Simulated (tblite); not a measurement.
Method: GFN2-xTB as coded in tblite; computed harmonic values from a numerical Hessian at the method's own geometry, unscaled. This tight-binding method is rough: wavenumbers can miss measured ones by several per cent, in bad cases by 10 to 20. Modes of hydrogen on silicon can be 10 to 20 % off. One conformer each. Thermal functions are those of the rigid rotor and harmonic oscillator, without mixing of conformers.

Task: Order these by their zero-point energy, highest first (kJ/mol).
A. `C(=N/[SiH3])/CC#N`
B. `C=Cn1cnnc1F`
C. `COC1=C[C@@H](F)COC1`
D. `CO[C@@H]1CCC[C@@H]1C(=O)F`
E. `C=CC1=C[C@H]1OC`
F. `CO[C@]12C=C[C@H](C=C1)[C@@H]2CO`
G. `C[P-]c1ccoc1`

Result: F (495.8), D (449.1), C (372.6), E (311.5), G (247.7), B (214.2), A (209.8).

| SMILES | atoms | mass (u) | symmetry number | modes under 300 cm⁻¹ | ZPE (kJ/mol) | S translation (J/(mol K)) | S rotation | S vibration | S | Cp |
| --- | --- | --- | --- | --- | --- | --- | --- | --- | --- | --- |
| CO[C@]12C=C[C@H](C=C1)[C@@H]2CO | 23 | 152.08 | 1 | 6 | 495.8 | 182.3 | 130.1 | 208.7 | 521.1 | 282.8 |
| CO[C@@H]1CCC[C@@H]1C(=O)F | 21 | 146.07 | 1 | 7 | 449.1 | 181.8 | 129.8 | 219.2 | 530.7 | 253.1 |
| COC1=C[C@@H](F)COC1 | 18 | 132.06 | 1 | 6 | 372.6 | 180.5 | 128.4 | 168.2 | 477.1 | 221.6 |
| C=CC1=C[C@H]1OC | 15 | 96.06 | 1 | 5 | 311.5 | 176.5 | 121.9 | 151.2 | 449.6 | 185.7 |
| C[P-]c1ccoc1 | 13 | 113.02 | 1 | 4 | 247.7 | 178.6 | 122.9 | 121.5 | 423.0 | 171.6 |
| C=Cn1cnnc1F | 12 | 113.04 | 1 | 3 | 214.2 | 178.6 | 123.1 | 113.0 | 414.7 | 162.0 |
| N#CC/C=N\[SiH3] | 12 | 98.03 | 1 | 4 | 209.8 | 176.8 | 122.2 | 144.3 | 443.3 | 165.6 |

Entropies and Cp are for 500 K and 1 bar.

Cost: 7 timed runs behind this (GFN2-xTB harmonic vibrations; inputs of 12 to 23 atoms) needed 0.28 to 1.1 s of wall time each (median 0.46 s), on one thread of various AMD EPYC, Arm Neoverse and Intel Xeon processors. The hosts were shared with other jobs.
